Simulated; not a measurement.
PBE against PBE0 for H5OSi2 (SMILES [SiH2]O[SiH3]), multiplicity 2. Each level is taken at its own relaxed geometries (where no basis is named, def2-TZVP; DFT functionals carry a dispersion term only where D3 is named).

The structure compared is the lowest at PBE0 among those that both levels reach and that pass the checks made (modes over 15 cm⁻¹, clear bonding, no singlet with degenerate open orbitals and, where defined, T1 under 0.022 for singlets or 0.03 for open shells and <S²> within 0.1 of the pure value). Its geometry at PBE0:

```xyz
8

Si     1.8143    -0.0716     0.1350
O      0.2625     0.4321     0.0061
Si    -1.3277     0.0844     0.1876
H      1.9889    -1.3746    -0.5751
H      2.6869     0.9716    -0.4733
H     -1.6648    -0.0062     1.6315
H     -2.1123     1.1737    -0.4413
H     -1.6480    -1.2093    -0.4704
```
Charge 0, spin multiplicity 2.

| quantity | PBE | PBE0 | PBE − PBE0 |
|---|---|---|---|
| mean O–Si bond (Å) | 1.657 | 1.637 | +0.020 |
| mean Si–H bond (Å) | 1.498 | 1.488 | +0.010 |
| highest mode (cm⁻¹) | 2186 | 2247 | -60 |
| harmonic zero-point energy (kcal/mol) | 27.30 | 28.23 | -0.93 |

The ab initio and DFT runs are unrestricted. Only some starts were tried; other isomers or loose complexes may lie lower. Modes are matched by rank, not by symmetry. 

PBE0 is itself an approximate functional, so these are differences between two approximations. Differences are taken before rounding.
Like structures have the same bonds, angles within 12° and torsions within 30°; open shells and d-metal species must also agree within 0.045 Å and 12 % in the top mode, and such a diatomic may not be both longer by over 0.015 Å and stiffer by over 3 % at one level, to screen out the grossest mismatches of electronic state.
Bonds are judged by distance (1.2 times the sum of covalent radii, 1.32 for bridging hydrogen, 1.5 where pieces are held stiffly; atoms across a flat four-ring of two O, N, S or halogen bridges, and doubly bridged s-block atoms, are not joined).
